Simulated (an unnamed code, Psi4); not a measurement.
Conformational energy of SMILES FC(F)(F)C[SiH2][Si](F)(F)F (C2H4F6Si2). Scanned: dihedral C2–C5–Si6–Si7; all other coordinates were relaxed at B3LYP-D3(BJ)/def2-SVP. Points at φ and −φ are mirror images. Heavy atoms are numbered in the order of the SMILES FC(F)(F)C[SiH2][Si](F)(F)F, hydrogens after them in the order of the atoms that carry them; the mirror image has the same energies with the sign of each dihedral reversed.

Methods: PBE/def2-TZVP // B3LYP-D3(BJ)/def2-SVP (Psi4); PBE-D3(BJ)/def2-TZVP // B3LYP-D3(BJ)/def2-SVP (Psi4); B3LYP-D3(BJ)/def2-TZVP // B3LYP-D3(BJ)/def2-SVP (Psi4); CCSD(T)/cc-pVDZ = CCSD(T) on RHF/cc-pVDZ, frozen core // B3LYP-D3(BJ)/def2-SVP in the unnamed code.

Energies relative to the lowest point of each profile, in eV; the last columns give the difference from CCSD(T):

```
φ / °  PBE/def2-TZVP  PBE-D3(BJ)/def2-TZVP  B3LYP-D3(BJ)/def2-TZVP  CCSD(T)/cc-pVDZ  PBE/def2-TZVP − CCSD(T)/cc-pVDZ  PBE-D3(BJ)/def2-TZVP − CCSD(T)/cc-pVDZ  B3LYP-D3(BJ)/def2-TZVP − CCSD(T)/cc-pVDZ
-----  -------------  --------------------  ----------------------  ---------------  -------------------------------  --------------------------------------  ----------------------------------------
-165           0.000                 0.000                   0.005            0.031                           -0.031                                  -0.031                                    -0.026
-135           0.058                 0.057                   0.064            0.083                           -0.025                                  -0.026                                    -0.019
-105           0.048                 0.044                   0.049            0.068                           -0.020                                  -0.024                                    -0.019
-75            0.023                 0.008                   0.010            0.009                            0.014                                  -0.001                                     0.000
-45            0.017                 0.001                   0.000            0.000                            0.017                                   0.001                                     0.000
-15            0.062                 0.045                   0.048            0.050                            0.012                                  -0.006                                    -0.003
15             0.062                 0.045                   0.048            0.050                            0.012                                  -0.006                                    -0.003
45             0.017                 0.001                   0.000            0.000                            0.017                                   0.001                                     0.000
75             0.023                 0.008                   0.010            0.009                            0.014                                  -0.001                                     0.000
105            0.048                 0.044                   0.049            0.068                           -0.020                                  -0.024                                    -0.019
135            0.058                 0.057                   0.064            0.083                           -0.025                                  -0.026                                    -0.019
165            0.000                 0.000                   0.005            0.031                           -0.031                                  -0.031                                    -0.026
```

PBE/def2-TZVP is furthest from CCSD(T)/cc-pVDZ at -165 (-0.031 eV, below); its mean absolute difference over the points is 0.020 eV.

PBE-D3(BJ)/def2-TZVP is furthest from CCSD(T)/cc-pVDZ at -165 (-0.031 eV, below); its mean absolute difference over the points is 0.015 eV.

B3LYP-D3(BJ)/def2-TZVP is furthest from CCSD(T)/cc-pVDZ at -165 (-0.026 eV, below); its mean absolute difference over the points is 0.011 eV.
